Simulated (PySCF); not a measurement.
In(NH2tBu)Cl3: computed shieldings and shifts

In(NH2tBu)Cl3, C4H11Cl3InN, point group C1.

Geometry (Å), atoms numbered from 1 in this order:
```xyz
20

In    1.149   -0.204   -2.470
N     1.002   -0.089   -0.196
C    -0.264    0.049    0.582
C     0.095    0.111    2.065
C    -0.958    1.333    0.142
C    -1.134   -1.167    0.293
H     1.497   -0.935    0.100
H     1.638    0.678    0.038
H     0.623   -0.802    2.383
H    -0.813    0.203    2.679
H     0.738    0.978    2.284
H    -0.323    2.215    0.322
H    -1.204    1.315   -0.930
H    -1.890    1.465    0.709
H    -1.393   -1.237   -0.773
H    -0.622   -2.102    0.572
H    -2.065   -1.107    0.874
Cl    3.491   -0.469   -2.330
Cl    0.399    1.893   -3.215
Cl   -0.103   -2.115   -3.030
```

GIAO calculations in PySCF 2.14 on the PBE0-D3(BJ)/def2-SVP structure: isolated species, scalar relativity only through the core potential, equivalent atoms averaged; basis pcSseg-1 (def2-TZVP on In).

Task: Give the isotropic shieldings (ppm) with PBE0, wB97X-D.

Result: 
```tsv
atoms	environment	PBE0	wB97X-D
Cl18/Cl19/Cl20	chlorine bonded to In	948	965
N2	nitrogen bonded to C, In, 2 H	168.8	171.2
C3	carbon bonded to 3 C, N	131.8	132.4
C4/C5/C6	carbon bonded to C, 3 H	151.8	151.7
H7/H8	hydrogen on a nitrogen bonded to C, In	29.39	29.53
H9/H10/H11/H12/H13/H14/H15/H16/H17	hydrogen on a carbon bonded to C	29.83	29.94
HOMO–LUMO gap (eV)	–	6.93	10.52
```

Task: And the chemical shifts, against references computed in the same way?

Result: 
```json
{"atoms": "Cl18/Cl19/Cl20", "nucleus, reference": "³⁵Cl, HCl", "PBE0": "-4", "wB97X-D": "-26"}
{"atoms": "N2", "nucleus, reference": "¹⁵N, NH3", "PBE0": "96.8", "wB97X-D": "92.8"}
{"atoms": "C3", "nucleus, reference": "¹³C, TMS", "PBE0": "52.6", "wB97X-D": "52.2"}
{"atoms": "C4/C5/C6", "nucleus, reference": "¹³C, TMS", "PBE0": "32.6", "wB97X-D": "32.8"}
{"atoms": "H7/H8", "nucleus, reference": "¹H, TMS", "PBE0": "1.88", "wB97X-D": "1.85"}
{"atoms": "H9/H10/H11/H12/H13/H14/H15/H16/H17", "nucleus, reference": "¹H, TMS", "PBE0": "1.43", "wB97X-D": "1.44"}
```

Task: Which part of the shielding of Cl18/Cl19/Cl20 depends on the functional?

Result: Diamagnetic: PBE0 1148, wB97X-D 1149 ppm; paramagnetic: PBE0 -201, wB97X-D -184 ppm. The diamagnetic part, set mainly by inner electrons, hardly moves; the paramagnetic part goes with low-lying magnetically allowed excitations and carries the spread.

In is described by an effective core potential, so it has no shielding of its own here; spin–orbit effects on the atoms bonded to it, which can be large, are absent, and the values of these neighbours are rough. The averaged Cl atoms aren't alike in the static structure (σ from 941 to 959 ppm); the average presumes fast exchange among these sites. Experimental scales use liquid or dissolved standards, which lie at an offset from isolated NH3 (liquid NH3: subtract about 20 ppm).

Wall-clock times with 20 atoms in the input: PBE0/pcSseg-1 In:def2-TZVP NMR shielding, 3.5 min; wB97X-D/pcSseg-1 In:def2-TZVP NMR shielding, 3.5 min. They ran on one thread of Intel Xeon at 2.5 GHz. Each time covers all that its run computed. The hosts were shared with other jobs.
